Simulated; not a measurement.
Problem. Am2+, configuration [Hg] 5f7 6p5 6d1 (not the ground configuration). All-electron calculation, Dirac Kohn-Sham, revPBE, spin-unpolarised, spherical densities, finite nucleus; open shells are shared between the two j in proportion to 2j + 1; Fermi nuclear charge, rms radius 5.9048 fm. Program: a radial shooting solver on a logarithmic mesh with Libxc functionals.

Spin-orbit splittings of the eigenvalues, e(l+1/2) - e(l-1/2), with zeta = 2 splitting/(2l+1) and mean radii in bohr:

shell  occ.  splitting (eV)  zeta (eV)  <r> j=l-1/2  <r> j=l+1/2
2p        6            4494       2996      0.04333      0.05398
3p        6            1044      696.1       0.1314       0.1505
3d       10           208.0      83.21       0.1295       0.1351
4p        6           276.6      184.4       0.3015       0.3387
4d       10           50.35      20.14       0.3341       0.3451
4f       14           13.48      3.852       0.3313       0.3367
5p        6           67.91      45.27       0.6497       0.7293
5d       10           10.11      4.046       0.8092       0.8371
5f        7               ?          ?        1.276        1.316
6p        5           10.92      7.277        1.542        1.782
6d        1          0.7665     0.3066        2.598        2.719
7p        0           1.408     0.9386        4.055        4.553

Estimate the 5f splitting.

Solution. 1.207 eV (zeta = 0.3449 eV).

Time and hardware: the run behind this took 0.26 s of wall time on one thread (processor not recorded).
